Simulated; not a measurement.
The numbers below are computed, except where a source is named.
Species: the nobelium ion No3+. Configuration: [Xe] 4f14 5d10 5f13 6s1.5 6p6 6f0.5 (fractional occupations, a model configuration). Level of theory: scalar-relativistic Kohn-Sham, SCAN, spin-polarised, spherical densities, finite nucleus; open shells are filled with parallel spins first (spin-orbit coupling, left out, can overturn this in heavy ions); meta-GGA in the generalised Kohn-Sham scheme; Fermi nuclear charge, rms radius 5.9 fm (estimated from 0.836 A^(1/3) + 0.57 fm) (a radial shooting solver on a logarithmic mesh with Libxc functionals).

Unscreened Slater integrals over Kohn-Sham orbitals (cm^-1). They are taken over the spin-up orbitals.

integral,value
"F0(6f,6f)",41568
"F2(6f,6f)",22898
"F4(6f,6f)",15315
"F6(6f,6f)",11339
"F0(6f,5f)",53119
"F2(6f,5f)",5863.4
"F4(6f,5f)",1983.4
"F6(6f,5f)",1152.2
"G0(6f,5f)",1361.4
"G2(6f,5f)",1459.5
"G4(6f,5f)",1118.7
"G6(6f,5f)",870.48
"F0(6f,6p)",52214
"F2(6f,6p)",9814.3
"G2(6f,6p)",1816.0
"G4(6f,6p)",1376.2
"F0(6f,6s)",52688
"G3(6f,6s)",614.95
"F0(5f,5f)",201100
"F2(5f,5f)",100050
"F4(5f,5f)",65499
"F6(5f,5f)",48172
"F0(5f,6p)",152030
"F2(5f,6p)",64749
"G2(5f,6p)",39336
"G4(5f,6p)",29475
"F0(5f,6s)",177780
"G3(5f,6s)",52943
"F0(6p,6p)",132390
"F2(6p,6p)",72967
"F0(6p,6s)",145260
"G1(6p,6s)",88692
"F0(6s,6s)",165110

Derived for the open shells (J is the average intra-shell exchange parameter used in DFT+U). 5f: F4/F2 = 0.655, F6/F2 = 0.482, J = (286 F2 + 195 F4 + 250 F6)/6435 = 8303 cm^-1. 6f: F4/F2 = 0.669, F6/F2 = 0.495, J = (286 F2 + 195 F4 + 250 F6)/6435 = 1922 cm^-1.

Cost: the calculation behind this took 0.33 s of wall time on one thread (processor not recorded).
